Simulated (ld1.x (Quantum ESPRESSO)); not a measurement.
**Md: PAW pseudisation with PW91, scalar-relativistic reference atom.**

mendelevium, PAW, made with ld1.x (Quantum ESPRESSO) 7.5 (PW91, scalar-relativistic). Core [Xe] 4f14 5d10, reference 5f13 6s2 6p6 6d0 7s1 7p1. Waves: 6s (bound): rcut 1.85, rcutus 2.20 bohr; 7s (bound): rcut 1.85, rcutus 2.20 bohr; 6p (bound): rcut 2.55, rcutus 2.90 bohr; 7p (bound): rcut 2.55, rcutus 2.90 bohr; 6d (bound, empty): rcut 3.05, rcutus 3.85 bohr; 6d channel at 5.1 Ry: rcut 3.05, rcutus 3.85 bohr; 5f (bound): rcut 1.30, rcutus 1.60 bohr; 5f channel at 3.4 Ry: rcut 1.30, rcutus 1.60 bohr. Local part: all-electron potential smoothed inside 2.50 bohr (lloc = -1). Core correction: a·sin(br)/r model core, default radius (core density twice the valence density). Augmentation charge: BESSEL, radius 1.45 bohr.

(1) Is the overlap operator S = 1 + Σ q|β⟩⟨β| positive definite (Bessel basis up to 400 Ry)?

Results:

(1) No: its lowest eigenvalue is -13.706, in the p channel, so the generalised eigenproblem breaks down once the basis is large enough.

Its largest configuration-test error is -133 meV (5f14 6s2 6p6 6d0 7s0 7p0). Test run stopped at test 7 of 7 (negative norm?), 1 before it not solved. Not counted: 5f12 6s2 6p6 6d0 7s2 7p0 (solver errors, printed error -4666 eV).

The ghost test of this file was not conclusive. Its overlap operator is not positive definite in a basis up to 400 Ry (lowest eigenvalue s -0.18, p -13.71), so the file is unfit for use: the generalised eigenproblem breaks down once the basis is large enough, and its test numbers describe a broken file.

Time and hardware: the calculation behind this needed 5 s of wall time on one thread (processor not recorded).
